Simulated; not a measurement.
Species: the seaborgium ion Sg2+. Configuration: [Rn] 5f14 6d3 7s1.

All-electron calculation, scalar-relativistic Kohn-Sham, LDA (Slater exchange, Perdew-Wang correlation), spin-polarised, spherical densities, finite nucleus; open shells are filled with parallel spins first (spin-orbit coupling, left out, can overturn this in heavy ions); Fermi nuclear charge, rms radius 5.97 fm (estimated from 0.836 A^(1/3) + 0.57 fm). Program: a radial shooting solver on a logarithmic mesh with Libxc functionals.

Energy parts (eV):
| part | energy |
|---|---|
| total | -1100276.48 |
| kinetic | 1393287.77 |
| electron-nucleus | -2874767.04 |
| Hartree | 397389.29 |
| exchange-correlation | -16186.51 |

Orbitals (lengths in bohr, moments of r in powers of bohr; <r^-3> diverges for s and p1/2):
| orbital | occ. | eigenvalue (eV) | <r^4> | <r^-3> |
|---|---|---|---|---|
| 1s up | 1 | -165600.3 | 8.816e-08 | - |
| 1s down | 1 | -165600.3 | 8.816e-08 | - |
| 2s up | 1 | -32840.17 | 0.00001115 | - |
| 2s down | 1 | -32840.09 | 0.00001115 | - |
| 2p up | 3 | -25615.59 | 0.00001217 | 89150 |
| 2p down | 3 | -25615.52 | 0.00001217 | 89150 |
| 3s up | 1 | -8670.122 | 0.0003935 | - |
| 3s down | 1 | -8670.087 | 0.0003935 | - |
| 3p up | 3 | -6724.842 | 0.0005385 | 22900 |
| 3p down | 3 | -6724.807 | 0.0005385 | 22900 |
| 3d up | 5 | -5398.159 | 0.0004272 | 2178 |
| 3d down | 5 | -5398.106 | 0.0004272 | 2178 |
| 4s up | 1 | -2403.886 | 0.007462 | - |
| 4s down | 1 | -2403.820 | 0.007461 | - |
| 4p up | 3 | -1772.590 | 0.01141 | 6476 |
| 4p down | 3 | -1772.523 | 0.01141 | 6476 |
| 4d up | 5 | -1267.383 | 0.01390 | 575.9 |
| 4d down | 5 | -1267.307 | 0.01390 | 576.0 |
| 4f up | 7 | -776.4396 | 0.01324 | 134.5 |
| 4f down | 7 | -776.3694 | 0.01324 | 134.5 |
| 5s up | 1 | -597.1824 | 0.1136 | - |
| 5s down | 1 | -597.0434 | 0.1136 | - |
| 5p up | 3 | -390.0615 | 0.2007 | 1771 |
| 5p down | 3 | -389.9273 | 0.2006 | 1771 |
| 5d up | 5 | -211.3812 | 0.3669 | 135.1 |
| 5d down | 5 | -211.2226 | 0.3657 | 135.2 |
| 6s up | 1 | -109.3535 | 2.425 | - |
| 6s down | 1 | -108.5988 | 2.374 | - |
| 6p up | 3 | -59.1798 | 6.516 | 294.5 |
| 6p down | 3 | -57.7551 | 6.260 | 302.5 |
| 5f up | 7 | -48.1445 | 1.463 | 19.74 |
| 5f down | 7 | -47.7273 | 1.396 | 19.92 |
| 7s up | 1 | -22.9455 | 84.53 | - |
| 6d up | 3 | -21.3332 | 38.13 | 11.18 |
| 7s down | 0 | -20.6035 | 94.86 | - |
| 6d down | 0 | -19.0683 | 40.11 | 11.58 |

The highest occupied level is 6d up at -21.333 eV. The spin density at the nucleus is 914.4 e/bohr^3 (1s 2.4, 2s -2.6, 3s 1.2, 4s 1.0, 5s 0.3, 6s -76.3, 7s 988.3). The electron density at the nucleus is 2.33e+07 e/bohr^3 (large components only). Spin moment in Bohr magnetons: 4.

Timing: the run behind this took 2.7 s (wall time) on one thread (processor not recorded).
